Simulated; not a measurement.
Values are calculated unless marked as measured or tabulated.
Am, configuration [Rn] 5f7 7s1 7p1 (not the ground configuration).

Code: a radial shooting solver on a logarithmic mesh with Libxc functionals. Model: scalar-relativistic Kohn-Sham, PBE, spin-unpolarised, spherical densities, finite nucleus; Fermi nuclear charge, rms radius 5.9048 fm.

Energy parts (hartree):
| part | energy |
|---|---|
| total | -30365.9781 |
| kinetic | 36156.0974 |
| electron-nucleus | -77273.5598 |
| Hartree | 11251.6129 |
| exchange-correlation | -500.1286 |

Orbitals (lengths in bohr, moments of r in powers of bohr; <r^-3> diverges for s and p1/2; r(max) is where P^2 peaks):
| orbital | occ. | eigenvalue (hartree) | <r^-3> | <r> | r(max) | <1/r> |
|---|---|---|---|---|---|---|
| 1s | 2 | -4608.414 | - | 0.01301 | 0.007663 | 130.0 |
| 2s | 2 | -872.4940 | - | 0.05460 | 0.04596 | 30.67 |
| 2p | 6 | -717.0183 | 54500 | 0.05131 | 0.03962 | 25.17 |
| 3s | 2 | -222.5981 | - | 0.1409 | 0.1303 | 11.27 |
| 3p | 6 | -179.7486 | 13390 | 0.1459 | 0.1339 | 9.738 |
| 3d | 10 | -144.2654 | 1444 | 0.1329 | 0.1096 | 9.000 |
| 4s | 2 | -57.78958 | - | 0.3041 | 0.2897 | 4.932 |
| 4p | 6 | -43.80261 | 3581 | 0.3288 | 0.3111 | 4.305 |
| 4d | 10 | -30.31645 | 354.3 | 0.3405 | 0.3138 | 3.888 |
| 4f | 14 | -16.25513 | 80.31 | 0.3338 | 0.2709 | 3.548 |
| 5s | 2 | -13.00769 | - | 0.6264 | 0.5968 | 2.249 |
| 5p | 6 | -8.61298 | 878.2 | 0.7066 | 0.6645 | 1.931 |
| 5d | 10 | -4.14402 | 71.66 | 0.8243 | 0.7467 | 1.610 |
| 6s | 2 | -1.92246 | - | 1.387 | 1.266 | 0.9519 |
| 6p | 6 | -0.90044 | 132.6 | 1.741 | 1.528 | 0.7413 |
| 7s | 1 | -0.17811 | - | 3.977 | 3.357 | 0.3144 |
| 5f | 7 | -0.15185 | 7.198 | 1.352 | 0.9563 | 1.012 |
| 6d | 0 | -0.08621 | 3.367 | 3.409 | 2.369 | 0.3867 |
| 7p | 1 | -0.06130 | 7.425 | 5.985 | 5.002 | 0.2053 |

The highest occupied level is 7p at -1.668 eV. The configuration is held as typed, so some empty levels lie below it. The electron density at the nucleus is 8.752e+06 e/bohr^3 (large components only). The density falls to 0.001 e/bohr^3 at r = 5.33 bohr. Summed over all electrons, <r^2> = 116.5 bohr^2, which gives a Langevin (diamagnetic) susceptibility term of -92.3 x 10^-6 cm^3/mol.

Cost: the calculation behind this needed 0.22 s of wall time on one thread (processor not recorded).
